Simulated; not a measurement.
Input (PBE0/6-31G*):

Input:
```yaml
crystal:
  periodic: [false, false, false]
  atoms:
    - {symbol: O, position_ang: [-3.31018906, 1.31286064, -0.13628535]}
    - {symbol: C, position_ang: [-2.53825011, 0.15458153, 0.16368699]}
    - {symbol: C, position_ang: [-1.07530659, 0.49781424, -0.06292508]}
    - {symbol: C, position_ang: [-0.16511998, -0.67778108, 0.25196179]}
    - {symbol: Se, position_ang: [1.74891879, -0.32378263, -0.08881473]}
    - {symbol: H, position_ang: [-4.24126790, 1.11169628, 0.00078095]}
    - {symbol: H, position_ang: [-2.69285740, -0.15691365, 1.20504849]}
    - {symbol: H, position_ang: [-2.82820549, -0.68478334, -0.48195712]}
    - {symbol: H, position_ang: [-0.81663863, 1.35321872, 0.56548044]}
    - {symbol: H, position_ang: [-0.93829624, 0.81245859, -1.09891743]}
    - {symbol: H, position_ang: [-0.38532228, -1.53437996, -0.38659491]}
    - {symbol: H, position_ang: [-0.26233630, -1.00231644, 1.28669067]}
    - {symbol: H, position_ang: [1.85525800, 0.75905626, 0.90311017]}
basis:
  gaussian:
    orbitals: 6-31G*
hamiltonian:
  xc: {name: PBE0}
```

End of the output:

```
integrals: 0.07 GiB planned
1147 factors; integrals over basis functions are off by at most 7.0e-4 eV
0.17 GiB of the device are held for the grids
1.25 GiB of device memory are held for the factors and their scratch space
mean field: 0.22 GiB planned
mean field evaluation 1: about -70610.3422 eV, gradient 5.0e1 eV
mean field evaluation 2: about -70607.5586 eV, gradient 6.2e1 eV
mean field evaluation 4: about -70615.6411 eV, gradient 2.1e0 eV
mean field evaluation 8: about -70615.9038 eV, gradient 2.7e-1 eV
mean field evaluation 16: about -70615.9040 eV, gradient 1.0e-4 eV
mean field -70615.90399759 eV, -2595.0866067325 hartree, gradient 2.1e-5 eV, S^2 0.000000; 0 other end points of the search recorded, 0 dependent functions left out
reference -70615.90401983 eV, -2595.0866075499 hartree; 34, 34 occupied and 77, 77 virtual orbitals, 1147 factors
Total energy: -70615.90401983 eV, -2595.0866075499 hartree
```
